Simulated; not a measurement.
Reactions of BFH5NSi (`FBN[SiH3]`).

Isolated molecules relaxed with PBE0-D4/def2-TZVP; ΔE leaves out vibrations. CCSD(T)/CBS is the MP2 limit (def2-TZVPP, def2-QZVPP) plus CCSD(T) − MP2 in def2-TZVPP, frozen cores. This one scheme is used for every species. DFT in def2-TZVPP. B3LYP here is the variant with VWN-RPA as its local correlation; programs differ in this. For Br, Ge, Se outer-core shells are correlated without core-valence functions, which leaves a few kJ/mol of doubt a bond. Scalar relativity is left out up to krypton. Each species was taken in one conformer, which may not be the lowest. Close contacts that the SMILES don't draw, and that count in the energies: F···Al 2.04 Å in `[OH][AlH][S]BF`.

```json
{"reaction": "`FBN[SiH3]` + `[OH][AlH][SH]` → `[OH][AlH][S]BF` + `N[SiH3]`", "B3LYP-D4 (kJ/mol)": "52", "MP2/CBS(def2) (kJ/mol)": "36", "r2SCAN-D4 (kJ/mol)": "39"}
{"reaction": "`FBN[SiH3]` + `O[SiH](Br)O[SiH3]` → `[SiH3]O[SiH](Br)O[SiH3]` + `NBF`", "B3LYP-D4 (kJ/mol)": "-68", "MP2/CBS(def2) (kJ/mol)": "-63", "r2SCAN-D4 (kJ/mol)": "-62"}
{"reaction": "`FBN[SiH3]` + `C=CCN` → `C=CCN[SiH3]` + `NBF`", "B3LYP-D4 (kJ/mol)": "-14", "MP2/CBS(def2) (kJ/mol)": "-11", "r2SCAN-D4 (kJ/mol)": "-12"}
{"reaction": "`FBN[SiH3]` → `NBF` + `[SiH2]`", "B3LYP-D4 (kJ/mol)": "271", "MP2/CBS(def2) (kJ/mol)": "299", "r2SCAN-D4 (kJ/mol)": "295"}
{"reaction": "`FBN[SiH3]` + `CB(N)[SiH3]` → `CB(N)[SiH2][SiH3]` + `NBF`", "B3LYP-D4 (kJ/mol)": "31", "MP2/CBS(def2) (kJ/mol)": "39", "r2SCAN-D4 (kJ/mol)": "25"}
{"reaction": "`FBN[SiH3]` + H₂O → `OBN[SiH3]` + H–F", "B3LYP-D4 (kJ/mol)": "18", "MP2/CBS(def2) (kJ/mol)": "13", "r2SCAN-D4 (kJ/mol)": "18"}
{"reaction": "`FBN[SiH3]` + H₂Se → `[SiH3]NB[SeH]` + H–F", "B3LYP-D4 (kJ/mol)": "80", "MP2/CBS(def2) (kJ/mol)": "60", "r2SCAN-D4 (kJ/mol)": "78"}
{"reaction": "`FBN[SiH3]` + `[CH]1=[CH][GeH2]1` → `[SiH3][C]1=[CH][GeH2]1` + `NBF`", "B3LYP-D4 (kJ/mol)": "15", "MP2/CBS(def2) (kJ/mol)": "15", "r2SCAN-D4 (kJ/mol)": "15"}
{"reaction": "`FBN[SiH3]` + H₂S → `[SiH3]NBS` + H–F", "B3LYP-D4 (kJ/mol)": "73", "MP2/CBS(def2) (kJ/mol)": "58", "r2SCAN-D4 (kJ/mol)": "70"}
{"reaction": "`FBN[SiH3]` + `[OH][GeH3]` → `FB[O][GeH3]` + `N[SiH3]`", "B3LYP-D4 (kJ/mol)": "-24", "MP2/CBS(def2) (kJ/mol)": "-23", "r2SCAN-D4 (kJ/mol)": "-23"}
```

Q: Give the CCSD(T)/CBS values in the same order. (An estimate is asked.)

A: The calculation gave: 41, -63, -9, 278, 34, 15, 67, 17, 64, -23 kJ/mol.

Largest T1 diagnostic: 0.014, for `[SiH2]`.

Wall times of runs on species here (2 to 15 atoms): PBE0-D4/def2-TZVPP single point (23 runs), 0.15 to 5 s each on 2 to 4 threads, plus one NVIDIA H100 GPU for one of the runs; B3LYP-D4/def2-TZVPP single point (23 runs), 0.25 to 8.5 s each on 2 to 4 threads, plus one NVIDIA H100 GPU for one of the runs; MP2/def2-QZVPP single point (15 runs), 5.5 to 49 s each on 2 to 4 threads, plus one NVIDIA H100 GPU for one of the runs; PBE0-D4/def2-TZVP vibrational analysis (19 runs), 0.8 s to 4.2 min each on 2 to 4 threads. They ran on various AMD EPYC, Arm Neoverse and Intel Xeon processors (where recorded). Some hosts and some GPUs were shared, so the times are rough. The program was a development build.
